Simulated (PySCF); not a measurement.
# Identify the compound

Molecular formula: C₆H₉NSi. Simulated spectra:

1H NMR (500 MHz, computed): δ 6.75 (m, 2H), 6.63 (m, 2H), 6.54 (m, 1H), 6.35 (m, 1H), 6.09 (m, 1H), 5.40 (d, 2H).

13C{1H} NMR (computed): δ 143.7 (CH2), 142.6 (CH), 127.7 (CH), 117.9 (CH).

- σ from GIAO-PBE0/pcSseg-1
- coordinates at the GFN2-xTB level
- run in PySCF 2.14.0 with density-fitted response routines
- averaged over atoms made equivalent by symmetry, fast rotation or ring inversion, relativity neglected, no solvent, a single conformation

Scale: 1H (σref 31.72) and 13C (σref 186.93) vs TMS (reference shieldings calculated alike).

Choose the structure that fits.
A. N#C[C@]1(C[SiH3])[C@@H]2C[C@@H]21
B. C1=C[SiH2]N(C2=CC2)C1
C. C=C[SiH2]CC(=C)C#N
D. C=C[SiH2]n1cccc1
E. [SiH3]Cc1ccncc1
F. C=C/C=C(\C)[SiH2]C#N

Results:

D. 

Rings plus π bonds: 4 (1 ring in the answer). 4 carbon signals for 6 carbons: some carbons are equivalent by symmetry or fast rotation. Carbon types of the structure: 5 × CH, 1 × CH2, leaving 2 H on heteroatoms. δC 143.7: terminal =CH2 carbon; the olefinic region. δC 142.6: alkene CH; the olefinic region. δC 127.7: aromatic CH next to a ring nitrogen. δC 117.9: aromatic CH. δH 6.63: hydrogen on an aromatic CH; it sits in the deshielding region of the aromatic ring current.

The others: C1=C[SiH2]N(C2=CC2)C1 would give 6 carbon signals, not 4; C=C/C=C(\C)[SiH2]C#N would give 6 carbon signals, not 4; N#C[C@]1(C[SiH3])[C@@H]2C[C@@H]21 would give 5 carbon signals, not 4; C=C[SiH2]CC(=C)C#N would give 6 carbon signals, not 4; [SiH3]Cc1ccncc1 would give 4 signals for carbon-bound and other non-exchanging H, not 6.

Shifts are as computed. Against solution values, carbons near 30 ppm lie about +3 ppm off and those near 130 ppm about +5 ppm. Of 1211 compounds with measured shifts, 218 miss one by over three times the rms of a fit or turn the order of signals round; such compounds aren't used in these exercises. Multiplicities follow the n + 1 count of equivalent neighbours, as no J values were calculated; m marks all less simple cases, F and P coupling included.

Time and hardware: 6 timed runs behind this (PBE0/pcSseg-1 NMR shielding; inputs of 17 atoms) took 22 to 47 s of wall time each (median 27 s), on one thread of various Arm Neoverse and Intel Xeon processors (where recorded). Some hosts were shared, so the times are rough.
